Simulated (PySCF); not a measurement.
Cartesian coordinates in Å; atom numbers follow the order of the lines, from 1:
```xyz
20

Nb    0.4692   -0.0109   -0.6555
C     0.6929   -1.1222    1.5074
C    -0.6781   -0.7441    1.5163
C    -0.7400    0.6611    1.5175
C     0.5892    1.1599    1.5045
C     1.4776    0.0566    1.5333
H     1.0749   -2.1428    1.4940
H    -1.5253   -1.4269    1.4929
H    -1.6431    1.2691    1.4890
H     0.8778    2.2105    1.4920
H     2.5651    0.1054    1.5312
O     1.9930   -0.0414   -1.4209
C    -0.4979    1.7389   -1.4793
H    -1.5619    1.8040   -1.1963
H    -0.4248    1.6069   -2.5751
H    -0.0126    2.6969   -1.2338
C    -0.5637   -1.7302   -1.4674
H    -1.6391   -1.7250   -1.2211
H    -0.1442   -2.7034   -1.1658
H    -0.4467   -1.6483   -2.5636
```

Geometry: PBE0-D3(BJ)/def2-SVP; GIAO absolute shieldings from PySCF 2.14, gas phase, scalar relativity only through the core potential, averaged over equivalent atoms.

At KT2/pcSseg-1 (def2-TZVP on Nb) (231 basis functions, 2.3 min wall time on 1 thread of an Intel Xeon Platinum 8259CL, shared host):
| atoms | σ (ppm) |
| --- | --- |
| C2/C3/C4/C5/C6 | 78.9 |
| C13/C17 | 147.6 |
| H7/H8/H9/H10/H11 | 25.27 |
| H14/H15/H16/H18/H19/H20 | 30.26 |
| O12 | -514.4 |

What do these become at PBE0/pcSseg-1 (def2-TZVP on Nb)?

Answers


```tsv
atoms	σ at PBE0/pcSseg-1 (def2-TZVP on Nb)	change
C2/C3/C4/C5/C6	71.3	-7.6
C13/C17	150.4	+2.8
H7/H8/H9/H10/H11	25.19	-0.08
H14/H15/H16/H18/H19/H20	30.58	+0.32
O12	-580.4	-66.0
```

The largest change is at O12 (oxygen bonded to Nb). Cost: 231 basis functions, 97 s wall time on 1 thread of an Intel Xeon Platinum 8259CL, shared host.

Nb is described by an effective core potential, so it has no shielding of its own here; spin–orbit effects on the atoms bonded to it, which can be large, are absent, and the values of these neighbours are rough. The averaged C atoms aren't alike in the static structure (σ from 73 to 89 ppm); the average presumes fast exchange among these sites.
